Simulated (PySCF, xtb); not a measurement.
B(F)(Me)(SiH3) (CH6BFSi), SMILES FB(C)[SiH3].

Geometry: r2SCAN-D4/def2-SVP. The geometry has at least one imaginary mode, so it is a saddle point at that level.

Calculation: C-PCM-B3LYP/def2-SVP (PySCF).

The values are the electrostatic part of the solvation free energy, E(continuum) − E(gas) at the gas-phase geometry, in a cavity of scaled van der Waals radii (PySCF's table); cavitation and dispersion terms are not included. In vacuum the orbital gap is 6.42 eV. The dipole moment in vacuum is 1.34 D.

Computed values in water (ε = 78.36), methanol (ε = 32.61), 1-octanol (ε = 9.86):
```json
[
 {"solvent": "water", "ε": "78.36", "ΔG(elec) (kcal/mol)": "-1.5", "dipole (D)": "1.69", "gap (eV)": "6.48"},
 {"solvent": "methanol", "ε": "32.61", "ΔG(elec) (kcal/mol)": "-1.5", "dipole (D)": "1.68", "gap (eV)": "6.48"},
 {"solvent": "1-octanol", "ε": "9.86", "ΔG(elec) (kcal/mol)": "-1.4", "dipole (D)": "1.65", "gap (eV)": "6.47"}
]
```

For comparison, GFN2-xTB/ALPB(water) (xtb, at the GFN2-xTB geometry, all terms of that model) gives -0.8 kcal/mol.
